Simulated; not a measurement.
Reaction (formal hydrolysis of a Ga–S bond): `C#C[S][GaH][F]` + H₂O → `[OH][GaH][F]` + `C#CS`

Computed with an electronic-structure code on PBE0-D4/def2-TZVP structures; ΔE is electronic, products minus reactants. CCSD(T)/CBS is the MP2 limit (def2-TZVPP, def2-QZVPP) plus CCSD(T) − MP2 in def2-TZVPP, frozen cores. This one scheme is used for every species. Functionals use def2-TZVPP. For Ga outer-core shells are correlated without core-valence functions, which leaves a few kJ/mol of doubt a bond. Scalar relativity is left out up to krypton. Each species was taken in one conformer, which may not be the lowest.

```
             level  ΔE (kJ/mol)
            B2PLYP         23.7
RPA@PBE/def2-TZVPP         21.3
```

(1) What does CCSD(T)/CBS give? (An estimate is asked.)

Largest T1 diagnostic among the species: 0.015.

Answers

(1) The calculation gave: +31.2 kJ/mol. The listed levels differ from it by -7.5, -9.9 kJ/mol.

From BLYP to BHLYP (50 % exact exchange), in def2-TZVPP and without D4, ΔE moves by +3.3 kJ/mol. Leaving LDA and LC-ωPBE aside and taking each functional with its dispersion term where it has one, the values, not all of them listed here, spread over 13.4 kJ/mol, from B2PLYP to HSE06-D4.

CCSD(T)/CBS has its own doubt, a few kJ/mol and more with outer-core shells, so smaller differences from it don't rank the levels.

Wall times of runs on species here (3 to 5 atoms): HSE06-D4/def2-TZVPP single point (2 runs), 2 to 2.2 s each; CCSD(T)/def2-QZVPP single point (2 runs), 1.4 s to 2.2 min each. They ran on 2 threads (processor not recorded). The program was a development build.
